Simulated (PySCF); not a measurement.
**Dipole moment and polarisability of `N#Cc1ccn([SiH3])n1`**

C4H5N3Si.
Atom-mapped SMILES: `[N:1]#[C:2][c:3]1[cH:4][cH:5][n:6]([SiH3:7])[n:8]1` (hydrogens: H9 on C4; H10 on C5; H11, H12, H13 on Si7)

Structure used (GFN2-xTB), in Å, numbered top down from 1:
```xyz
13
C4H5N3Si angstrom
N      3.7628    0.7793    1.2423
C      2.7297    0.4949    0.8352
C      1.4882    0.1070    0.3010
C      1.2685   -0.8974   -0.6755
C     -0.0868   -0.8916   -0.8542
N     -0.6153    0.0511   -0.0361
Si    -2.2717    0.5923    0.2487
N      0.3404    0.6580    0.6654
H      2.0072   -1.5085   -1.1507
H     -0.7149   -1.4791   -1.4921
H     -3.0647   -0.2466   -0.6493
H     -2.3040    2.0047   -0.1101
H     -2.5438    0.3364    1.6576
```

Level: wB97X-D/def2-SVPD (PySCF), static field, nuclei fixed, core orbitals frozen in the response. The polarisability tensor in these axes (au):

```
x   122.08   1.44   9.81
y     1.44  72.13  11.96
z     9.81  11.96  72.26
```

Give the principal values, the mean and the anisotropy Δα = √{½[(α1 − α2)² + (α2 − α3)² + (α1 − α3)²]}.

Principal values 59.66, 82.61 and 124.21 au; mean 88.82 au = 13.16 Å³ = 14.65 × 10⁻⁴⁰ C²·m²/J; Δα = 56.68 au (64 % of the mean).

What is the dipole moment, and where does it point?

(-5.47, -2.12, -2.74) D, 6.48 D in size, pointing from the negative to the positive side. Measured along this direction, the outermost atoms are N1 at the negative end and H11 at the positive end.

Give the principal axes and the span of the nuclei along them.

Largest value along (0.98, 0.07, 0.20), where the nuclei span 7.12 Å; middle along (-0.19, 0.73, 0.66), 4.06 Å; least along (-0.10, -0.68, 0.72), 2.44 Å. The response follows the extents in order.

Rayleigh depolarisation ratio (linearly polarised light, static tensor)?

ρ = 3Δα²/(45ᾱ² + 4Δα²) = 9637.9/(355038 + 12850.6) = 0.0262.

In TDDFT the mean static polarisability is Σ f/ω² over all singlet excitations (ω in hartree). How much of it do the 8 lowest give? Their energies (eV) and oscillator strengths: 6.15, 0.1646; 6.24, 0.0026; 6.38, 0.1852; 7.02, 0.0000; 7.26, 0.0003; 7.37, 0.0122; 7.38, 0.0000; 7.46, 0.1907.

They add up to 9.35 au, 10.5 % of the 88.82 au; the largest single term is 3.37 au, from the state at 6.38 eV. Terms in order: 3.22, 0.05, 3.37, 0.00, 0.00, 0.17, 0.00, 2.54 au. Higher excitations give the rest. The strengths listed sum to 0.556.

Find the Langevin capture rate constant for NO+ (29.998 u) meeting this molecule (123.025 u), k = 2.342 × 10⁻⁹ cm³/s × √(α in Å³ / reduced mass in u).

The reduced mass is 24.12 u, so k = 1.73 × 10⁻⁹ cm³/s. The formula leaves out the permanent dipole, which adds to the capture rate.

Isolated species at its GFN2-xTB geometry, gas phase.

The TDDFT wB97X-D/def2-SVPD run behind this (13 atoms in its input) took 40 s of wall time on one thread (processor not recorded).
